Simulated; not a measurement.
All-electron atom: Gd XVII in [Kr] 4d10 4f2. Calculated with a radial shooting solver on a logarithmic mesh with Libxc functionals: Dirac Kohn-Sham, BLYP, spin-unpolarised, spherical densities, finite nucleus; open shells fill j = l - 1/2 first; Fermi nuclear charge, rms radius 5.1569 fm.

Unscreened Slater integrals over Kohn-Sham orbitals (hartree). Large and small components are both included. Empty in this configuration: 4f7/2.

F0(4f5/2,4f5/2): 1.4423
F2(4f5/2,4f5/2): 0.73777
F4(4f5/2,4f5/2): 0.47494
F0(4f5/2,4d5/2): 1.4609
F2(4f5/2,4d5/2): 0.73379
F4(4f5/2,4d5/2): 0.47763
G1(4f5/2,4d5/2): 0.83736
G3(4f5/2,4d5/2): 0.54636
G5(4f5/2,4d5/2): 0.39239
F0(4f5/2,4d3/2): 1.4707
F2(4f5/2,4d3/2): 0.73909
G1(4f5/2,4d3/2): 0.84929
G3(4f5/2,4d3/2): 0.55282
F0(4f5/2,4p3/2): 1.4920
F2(4f5/2,4p3/2): 0.75926
G2(4f5/2,4p3/2): 0.65739
G4(4f5/2,4p3/2): 0.46373
F0(4f5/2,4f7/2): 1.4383
F2(4f5/2,4f7/2): 0.73614
F4(4f5/2,4f7/2): 0.47398
G2(4f5/2,4f7/2): 0.73402
G4(4f5/2,4f7/2): 0.47267
G6(4f5/2,4f7/2): 0.34377
F0(4d5/2,4d5/2): 1.4956
F2(4d5/2,4d5/2): 0.76597
F4(4d5/2,4d5/2): 0.51654
F0(4d5/2,4d3/2): 1.5056
F2(4d5/2,4d3/2): 0.77036
G2(4d5/2,4d3/2): 0.76860
G4(4d5/2,4d3/2): 0.51835
F0(4d5/2,4p3/2): 1.5263
F2(4d5/2,4p3/2): 0.78784
G1(4d5/2,4p3/2): 0.99488
G3(4d5/2,4p3/2): 0.62877
F0(4d5/2,4f7/2): 1.4569
F2(4d5/2,4f7/2): 0.73266
F4(4d5/2,4f7/2): 0.47716
G1(4d5/2,4f7/2): 0.83846
G3(4d5/2,4f7/2): 0.54695
G5(4d5/2,4f7/2): 0.39279
F0(4d3/2,4d3/2): 1.5159
F2(4d3/2,4d3/2): 0.77520
F0(4d3/2,4p3/2): 1.5369
F2(4d3/2,4p3/2): 0.79290
G1(4d3/2,4p3/2): 0.99762
G3(4d3/2,4p3/2): 0.63136
F0(4d3/2,4f7/2): 1.4666
F2(4d3/2,4f7/2): 0.73784
G3(4d3/2,4f7/2): 0.55147
G5(4d3/2,4f7/2): 0.39565
F0(4p3/2,4p3/2): 1.5613
F2(4p3/2,4p3/2): 0.81956
F0(4p3/2,4f7/2): 1.4878
F2(4p3/2,4f7/2): 0.75782
G2(4p3/2,4f7/2): 0.65758
G4(4p3/2,4f7/2): 0.46374
F0(4f7/2,4f7/2): 1.4344
F2(4f7/2,4f7/2): 0.73457
F4(4f7/2,4f7/2): 0.47306
F6(4f7/2,4f7/2): 0.34407

Time and hardware: the run behind this took 0.12 s of wall time on one thread (processor not recorded).
